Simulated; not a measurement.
The numbers below are computed, except where a source is named.
Delta-SCF ionisation energy (eV) across the periodic table, neutral atoms in their NIST ground configurations, period by period with the f blocks last; some elements are not shown. Level of theory: Dirac Kohn-Sham, PBE, spin-unpolarised, spherical densities, finite nucleus; open shells fill j = l - 1/2 first; Fermi nuclear charge, rms radius of each element as measured or else 0.836 A^(1/3) + 0.57 fm (a radial shooting solver on a logarithmic mesh with Libxc functionals).

He 26.965
Li 5.296  Be 9.551  B 8.222  C 10.865  N 13.578  O 16.411  F 19.362  Ne 22.436
Mg 7.960  Al 5.772  Si 7.755  P 9.696  S 11.726  Cl 13.822  Ar 15.992
K 4.314  Ca 6.309  Sc 6.895  Ti 7.344  V 7.176  Cr 6.896  Mn 8.412  Fe 8.726  Co 6.561  Ni 6.421  Cu 8.149  Zn 9.889  Ga 5.767  Ge 7.532  As 8.979  Se 10.657  Br 12.346  Kr 14.058
Rb 4.153  Sr 5.885  Zr 7.123  Nb 6.609  Mo 6.868  Tc 8.135  Ru 7.281  Rh 7.454  Pd 8.928  Ag 7.759  Cd 9.274  In 5.572  Sn 7.095  Sb 7.960  Te 9.352  I 10.731  Xe 12.110
Cs 3.863  Ba 5.361  Lu 5.449  Hf 6.697  Ta 8.368  W 8.763  Re 9.157  Os 9.510  Ir 9.833  Pt 9.187  Au 9.420  Hg 10.694  Tl 5.950  Pb 7.366  Bi 6.922  Po 8.207  At 9.460  Rn 10.694
Fr 4.030  Ra 5.439  Lr 4.714  Rf 6.006  Db 7.053  Sg 8.059  Bh 7.473  Hs 8.399
La 5.919  Ce 6.115  Pr 5.716  Nd 5.793  Pm 5.868  Sm 5.941  Eu 6.015  Gd 6.616  Tb 6.162  Dy 6.235  Ho 6.309  Er 6.384  Tm 6.460  Yb 6.537
Ac 5.339  Th 6.435  Pa 5.635  U 5.667  Np 6.740  Pu 6.301  Am 6.375  Cm 5.531  Bk 6.520  Cf 6.592  Es 6.665  Fm 6.739  Md 6.815  No 6.892

Spin polarisation and multiplet splitting are left out, so open shells lie too high by an amount that depends on their filling.

Timing: 210 timed runs behind this needed 0.03 to 5.7 s of wall time each (median 0.18 s), on one thread (processor not recorded).
